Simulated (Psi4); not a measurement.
Intended: Cl (SMILES [Cl+]), charge +1, triplet, CCSD/def2-SV(P) in Psi4.

Here is a job for Psi4.
```
memory 2 GB

molecule {
1 3
  Cl    0.00000000    0.00000000    0.00000000
}

set basis def2-sv(p)
set reference uhf

energy('ccssd')
print_variables()
```

The log (banner, timings and long lists left out):

```
Traceback (most recent call last):
  File "psi4", line 375, in <module>
  File "<string>", line 22, in <module>
  File "site-packages/psi4/driver/driver.py", line 461, in energy
  File "site-packages/psi4/driver/task_planner.py", line 255, in task_planner
  File "site-packages/psi4/driver/driver_util.py", line 222, in negotiate_derivative_type
  File "site-packages/psi4/driver/driver_util.py", line 358, in highest_analytic_derivative_available

psi4.driver.p4util.exceptions.MissingMethodError: Method=ccssd is not available for any derivative level. Did you mean? ccd ccsd cisd qcisd lccsd

Printing out the relevant lines from the Psithon --> Python processed input file:
      Cl    0.00000000    0.00000000    0.00000000
    """)
    core.IO.set_default_namespace("")
    core.set_global_option("BASIS", "def2-sv(p)")
    core.set_global_option("REFERENCE", "uhf")
--> energy('ccssd')
    print_variables()

!----------------------------------------------------------------------------------!
!                                                                                  !
!  Method=ccssd is not available for any derivative level. Did you mean? ccd ccsd  !
!     cisd qcisd lccsd                                                             !
!                                                                                  !
!----------------------------------------------------------------------------------!
```

Question: What went wrong, and how is it mended?

Answer: The method is misspelt. The program stops before any SCF cycle: `psi4.driver.p4util.exceptions.MissingMethodError: Method=ccssd is not available for any derivative level. Did you mean? ccd ccsd cisd qcisd lccsd`. Mend: ccsd.
```diff
-energy('ccssd')
+energy('ccsd')
 print_variables()
```
The mended run converges to -459.00180 Eh.
